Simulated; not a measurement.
Relaxation of a periodic cell of 13 atoms, W$_{5}$S$_{8}$ (surface 2H-WS2 monolayer, adsorbate W), to a largest force component of 0.03 eV/Å in at most 60 steps.

Theory: DFT PBEsol, scalar-relativistic, plane waves, PAW. Settings: PAW set soft_1, cutoff 420 eV, k mesh 3x3x1, gaussian smearing 0.05 eV, no spin polarisation.

```xyz
13
Lattice="6.3600 0.0000 0.0000 -3.1800 5.5079 0.0000 0.0000 0.0000 15.1500" Properties=species:S:1:pos:R:3:forces:R:3
W 0.000 0.000 2.575 0.00 0.00 0.01
S 1.590 0.918 4.150 -0.03 -0.02 -0.22
S 1.590 0.918 1.000 0.00 0.00 0.37
W -1.590 2.754 2.575 -0.15 -0.09 -0.07
S 0.000 3.672 4.150 -0.01 0.01 1.55
S 0.000 3.672 1.000 0.00 0.00 0.45
W 3.180 0.000 2.575 0.00 0.17 -0.07
S 4.770 0.918 4.150 0.03 -0.02 -0.22
S 4.770 0.918 1.000 0.00 0.00 0.37
W 1.590 2.754 2.575 0.15 -0.09 -0.07
S 3.180 3.672 4.150 0.00 0.03 -0.22
S 3.180 3.672 1.000 0.00 0.00 0.37
W -0.012 3.679 6.900 0.01 -0.01 -2.24
```

Q: Where does it end, and by what steps?

A: The forces met the threshold. The force dipped under the threshold on the way, but the program's further checks kept it going. Limits of this set-up: coarse k mesh, slab without dipole correction, PAW files made for another functional, a typed lattice constant that wasn't relaxed here. After 24 steps the energy has fallen by 3.841 eV; W13 moved furthest, 2.19 Å. Joined: S2–W13 (4.19 → 2.23 Å), W7–W13 (4.70 → 2.83 Å), S8–W13 (4.20 → 2.23 Å).

```csv
step,energy less start (eV),largest force component (eV/Å),accepted
0,0.0000,2.240,yes
1,-0.5382,2.618,yes
2,-1.0980,2.032,yes
3,-1.1681,3.120,yes
4,-1.3006,0.488,yes
5,-1.3119,0.052,yes
6,-1.3120,0.006,yes
7,-1.3121,0.002,yes
8,-1.3121,0.003,yes
9,-1.3122,0.033,yes
10,-1.3126,0.066,yes
11,-1.3145,0.157,yes
12,-1.3211,0.339,yes
13,-1.3462,0.633,yes
14,-1.4241,0.799,yes
15,-1.6086,1.136,yes
16,-1.9469,1.668,yes
17,-2.4575,2.015,yes
18,-3.0226,1.568,yes
19,-3.5048,1.296,yes
20,-3.7751,0.474,yes
21,-3.8210,0.463,yes
22,-3.8353,0.308,yes
23,-3.8411,0.065,yes
24,-3.8414,0.017,yes
```

```xyz
13
Lattice="6.3600 0.0000 0.0000 -3.1800 5.5079 0.0000 0.0000 0.0000 15.1500" Properties=species:S:1:pos:R:3
W -0.001 -0.189 2.660
S 1.546 0.802 4.314
S 1.597 0.773 1.129
W -1.632 2.637 2.660
S -0.001 3.481 4.314
S -0.001 3.541 1.129
W 3.179 -0.141 2.668
S 4.812 0.803 4.315
S 4.761 0.773 1.129
W 1.630 2.637 2.660
S 3.179 3.531 4.243
S 3.179 3.531 1.077
W -0.001 5.367 5.502
```

Whether the end is a true minimum wasn't checked by a vibrational analysis.

Time of the run: 5 min on 2 threads of Arm Neoverse V1 (shared host), peak memory 0.79 GiB.
